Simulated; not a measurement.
Species: HBN, charge 0, doublet. Linear H–B–N, with the hydrogen on boron (SMILES B=[N], doublet).
B3LYP-D3(BJ)/def2-TZVP minimum from the program:
```xyz
3

B      0.0000     0.0000    -0.6130
N      0.0000     0.0000     0.6925
H      0.0000     0.0000    -1.7820
```
Charge 0, spin multiplicity 2.

Total energies in aug-cc-pVDZ, 9 correlated electrons, 2 frozen orbitals. Open shells are spin-unrestricted; no spin-orbit coupling. Correlated methods leave the cores frozen. No relativity. The UHF reference of HBN (B=[N], doublet) is spin-contaminated (<S^2> up to 0.03 over the pure value in the sets run).

```csv
method,program,energy (Eh),minus CCSDT(Q) (mEh)
HF,unnamed code,-79.64486,241.97
MP2,unnamed code,-79.85201,34.81
CCSD,unnamed code,-79.87664,10.19
CCSD(T),unnamed code,-79.88501,1.82
CCSDT(Q),unnamed code,-79.88683,0.00
```

Rough core times of the program's runs on a shared machine: CCSD(T) under 20 s, CCSDT(Q) 30 s.
